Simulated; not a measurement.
Program: an electronic-structure code. Geometries: PBE0-D4/def2-TZVP. ΔE: electronic, gas phase. CCSD(T)/CBS is the MP2 limit (def2-TZVPP, def2-QZVPP) plus CCSD(T) − MP2 in def2-TZVPP, frozen cores. Functionals use def2-TZVPP. B3LYP here is the variant with VWN-RPA as its local correlation; programs differ in this. Each species was taken in one conformer, which may not be the lowest.

`BOC(F)B[SiH3]` + `CNC` → `CN(C)B[SiH3]` + `BOCF`  (ligand exchange at a B–C bond)

`BOC(F)B[SiH3]`:

```xyz
13

B     2.356    0.758    0.182
O     1.199    0.081    0.020
C     0.248    0.477   -0.921
F     0.350   -0.383   -2.015
B    -1.253    0.202   -0.478
Si   -1.667   -1.148    0.955
H     3.120    0.333    0.994
H     2.561    1.748   -0.467
H     0.489    1.482   -1.287
H    -2.096    0.817   -1.059
H    -1.526   -0.414    2.248
H    -0.721   -2.293    0.958
H    -3.060   -1.661    0.871
```

`CNC`:

```xyz
10

C     0.037   -1.018    0.651
N     0.415    0.362    0.449
C    -0.011    0.876   -0.832
H     0.330   -1.342    1.652
H     0.568   -1.649   -0.068
H    -1.042   -1.211    0.525
H     0.035    0.934    1.191
H     0.516    0.346   -1.631
H     0.246    1.934   -0.914
H    -1.093    0.766   -1.023
```

`CN(C)B[SiH3]`:

Z-matrix (Å, degrees):
```
C
N 1 1.449
H 1 1.088 2 109.9
H 1 1.096 2 110.6 3 -120.4
H 1 1.096 2 110.7 3 120.4
C 2 1.447 1 112.2 3 180.0
B 2 1.386 1 122.5 3 -0.0
H 6 1.096 2 110.6 1 -59.5
H 6 1.088 2 110.5 1 180.0
H 6 1.096 2 110.6 1 59.5
Si 7 2.016 2 126.7 1 -180.0
H 7 1.202 2 116.4 1 -0.0
H 11 1.493 7 116.5 2 -0.0
H 11 1.492 7 109.8 2 121.5
H 11 1.492 7 109.8 2 -121.5
```

`BOCF`:

Z-matrix (Å, degrees):
```
C
O 1 1.389
F 1 1.363 2 108.8
H 1 1.095 2 111.1 3 119.0
H 1 1.092 2 108.4 3 -117.3
B 2 1.350 1 121.3 3 -102.0
H 6 1.201 2 119.7 1 -2.8
H 6 1.193 2 116.8 1 178.0
```

CCSD(T)/CBS gives -1.89 eV.

Question: Another level gave -1.85 eV. Which?
A. SCS-MP2/def2-TZVPP
B. MP2/def2-TZVPP
C. B3LYP/def2-TZVPP
D. HF/def2-TZVPP

Answer: C. B3LYP -1.85, SCS-MP2/def2-TZVPP -1.93, HF/def2-TZVPP -1.73, MP2/def2-TZVPP -1.98 eV.

Largest T1 diagnostic among the species: 0.014.

In def2-TZVPP, CCSD(T) changes the Hartree–Fock value by −0.19 eV (the triples alone add −0.04 eV) and MP2 changes it by −0.25 eV.

CCSD(T)/CBS has its own doubt, a few kJ/mol and more with outer-core shells, so smaller differences from it don't rank the levels.

Wall-clock times of runs on species here (8 to 15 atoms): PBE0-D4/def2-TZVPP single point (4 runs), 1.8 to 4.2 s each on 2 to 4 threads; MP2/def2-QZVPP single point (4 runs), 12 to 38 s each on 2 to 4 threads; PBE0-D4/def2-TZVP relaxation (4 runs), 12 to 98 s each on 2 to 4 threads; PBE0-D4/def2-TZVP vibrational analysis (2 runs), 67 to 76 s each on 2 threads; CCSD(T)/def2-TZVPP single point (4 runs), 26 s to 19 min each on 2 to 4 threads. They ran on Arm Neoverse V1 or Intel Xeon Platinum 8581C (where recorded). Some hosts were shared, so the times are rough. The program was a development build.
